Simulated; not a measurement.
The numbers below are computed, except where a source is named.
Effect of the nuclear size on neutral livermorium, [Rn] 5f14 6d10 7s2 7p4. Level of theory: Dirac Kohn-Sham, LDA (Slater exchange, Perdew-Wang correlation), spin-unpolarised, spherical densities, finite nucleus; open shells fill j = l - 1/2 first; Fermi nuclear charge, rms radius 6.12 fm (a radial shooting solver on a logarithmic mesh with Libxc functionals). The rms radius is varied about that value; shifts are against it.

| rms radius (fm) | total energy shift (eV) | density at nucleus (e/bohr^3) | 1s1/2 shift (meV) | 2s1/2 shift (meV) | 6s1/2 shift (meV) | 6p1/2 shift (meV) | 7s1/2 shift (meV) | 7p1/2 shift (meV) | 7p3/2 shift (meV) |
|---|---|---|---|---|---|---|---|---|---|
| 5.5103 | -768 | 5.599e+07 | -267000 | -59900 | -331 | -55.6 | -49.2 | -3.86 | 2.58 |
| 5.645 | -599 | 5.462e+07 | -208000 | -46700 | -258 | -43.4 | -38.3 | -3.02 | 2.01 |
| 6.1226 | 0 | 5.027e+07 | 0.000 | 0.000 | 0.000 | 0.000 | 0.000 | 0.000 | 0.000 |
| 6.343 | 276 | 4.849e+07 | 96000 | 21500 | 119 | 20.1 | 17.6 | 1.40 | -0.930 |
| 7.09 | 1210 | 4.326e+07 | 421000 | 94200 | 520 | 88.3 | 77.1 | 6.15 | -4.09 |

Slopes of the eigenvalues against <r^2> in GHz/fm^2, as finite differences over the two radii next to the reference (eigenvalue slopes, not the field-shift constants of lines): 1s1/2 8790000, 2s1/2 1970000, 6s1/2 10900, 6p1/2 1830, 7s1/2 1620, 7p1/2 128, 7p3/2 -85.0.

Timing: 5 timed runs behind this took 0.22 s of wall time each, on one thread (processor not recorded).
